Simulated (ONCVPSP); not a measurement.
## Cr (Z = 24): ONCV pseudisation with PBE, fully relativistic reference atom.

ONCVPSP 4.0.1 input, shortened (lines: element, Z, core and valence counts, functional; n l f; lmax; l rc ep ncon nbas qcut; lloc lpopt rc5 dvloc0; l nproj debl; icmod fcfact rcfact), PBE, fully relativistic:

```
  Cr 24.00    5    2        4      upf
    1    0    2.00
    2    0    2.00
    2    1    6.00
    3    0    2.00
    3    1    6.00
    3    2    5.00
    4    0    1.00
    2
    0    2.55    0.00    4    8    3.10
    1    2.25    0.02    4    7    3.70
    2    1.45    0.00    3    7   10.00
    4    5    1.00   -1.00
    0    1    0.50
    1    1    2.60
    2    2    1.80
    1    0.30    0.00
```

Open shells are filled in proportion to 2j + 1.

All-electron outer shells of the reference configuration (PBE, scalar-relativistic, ld1.x):

```tsv
shell	level (eV)	outermost node (bohr)	outermost maximum (bohr)
3p	-45.44	0.33	0.80
4s	-4.01	1.12	2.74
3d	-2.91	–	0.84
```

Q: Estimate the cutoffs (Ha) at which the residual kinetic energy of the hardest occupied pseudo-wave falls to 1 and 0.1 mHa per electron.

A: 39 Ha and 44 Ha.

Q: Does the potential have ghost states?

A: Ghosts flagged at negative energy: s at -178.0 eV, p3/2 at -30.3 eV, p1/2 at -29.8 eV; no localised positive-energy state flagged. A true bound ghost makes a file unfit for plane-wave use.

Q: Which valence shell sets the plane-wave cutoff?

A: 3d: 39 Ha for 1 mHa per electron, against 3 Ha for 4s.

Its largest configuration-test error is -17 meV (3d5 4s0). 2 of 4 tests not solved or not reliable.

Time and hardware: the ONCVPSP run behind this took 3.8 s of wall time on one thread (processor not recorded).
